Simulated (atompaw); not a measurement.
**Pseudopotential generation for carbon (C): PAW (atompaw), LDA (PW92), scalar-relativistic.**

Input for atompaw 4.2.0.5:

```
C 6
LDA-PW scalarrelativistic loggrid 1500 logderivrange -3 5 201
2 2 0 0 0 0
2 1 1.5
0 0 0
c
v
v
1
2.75 2.30 2.00 2.05
y
-0.15
n
y
3.95
n
bloechl sinc
2 1 troulliermartins
PWSCFOUT
UPFDX 0.0125d0 UPFXMIN -7.d0 UPFZMESH 6.d0
END
```

Command:

```bash
atompaw < C.input > C.log
```

Output (summary file):

```
Completed calculations for C (AE)

 Exchange-correlation type: LDA, Perdew-Wang correlation

 Radial integration grid is logarithmic
 r0 =   1.2320561E-03 h =   7.3923368E-03   n =      1500 rmax =   8.0000000E+01

 Scalar relativistic calculation

 AEatom converged in  21 iterations
   nz     =   6.00
   delta  =       1.020649473714E-18

 All Electron Orbital energies:
  n  l      occupancy      energy
  1  0      2.0000000E+00 -2.0405694E+01
  2  0      2.0000000E+00 -1.4144307E+00
  2  1      1.5000000E+00 -7.9702349E-01

 Total energy
   Total                    :      -74.58522894159387

 ---
 Completed calculations for C (SC)

 Exchange-correlation type: LDA, Perdew-Wang correlation

 Radial integration grid is logarithmic
 r0 =   1.2320561E-03 h =   7.3923368E-03   n =      1500 rmax =   8.0000000E+01

 Scalar relativistic calculation

 SCatom converged in   1 iterations
   nz     =   6.00
   delta  =       1.672606738539E-17

 Valence Electron Orbital energies:
  n  l      occupancy      energy
   2  0      2.0000000E+00 -1.4144307E+00
   2  1      1.5000000E+00 -7.9702349E-01

 Total energy
   Total                    :      -74.58522894257955
   Valence                  :      -16.78093550490427

 PAW parameters:
       lmax =            1
         rc =    2.7678857405486208
        irc =         1045
   rc_shape =    2.3006345556935868
    rc_vloc =    1.9990055261930586
    rc_core =    2.0590343790943506
   Vloc: Norm-conserving Troullier-Martins with l= 2;e=   1.0000E+00
   Projector type: Bloechl + Gram-Schmidt ortho.
   Sinc^2 compensation charge shape zeroed at   2.3006E+00

 Number of basis functions     4
 No.   n  nodes  l      Energy         Cp coeff         Occ
  1    2    1    0   -0.1414431E+01 -0.2138992E+01  0.2000000E+01
  2  999    2    0   -0.1500000E+00 -0.2909621E+01  0.0000000E+00
  3    2    0    1   -0.7970235E+00  0.1017911E+01  0.1500000E+01
  4  999    1    1    0.3950000E+01 -0.1126631E+02  0.0000000E+00

 Eigenvalues of overlap operator (in the basis of projectors):
    1        1.61927363E-01
    2        2.48670830E-01
    3        6.55085343E-01
    4        2.13909597E+01

 Orbital leakage outside PAW augmentation regions
   orb  is_core?  %out_of_sphere
   1 0    T           0.00
   2 0    F           5.30
   2 1    F           9.98

 Summary of PAW energies
   Total valence energy     :    -16.78093564242782
   Smooth energy            :     -1.10614024009339
   One center               :    -15.67479540233443
   Smooth kinetic           :      5.99654613540187
   Vloc energy              :     -4.41410989066475
   Smooth exch-corr         :     -3.42764646460960
   One-center xc            :     -5.73435974148361
```

The run took about 0.5 s on one core of a shared server CPU.
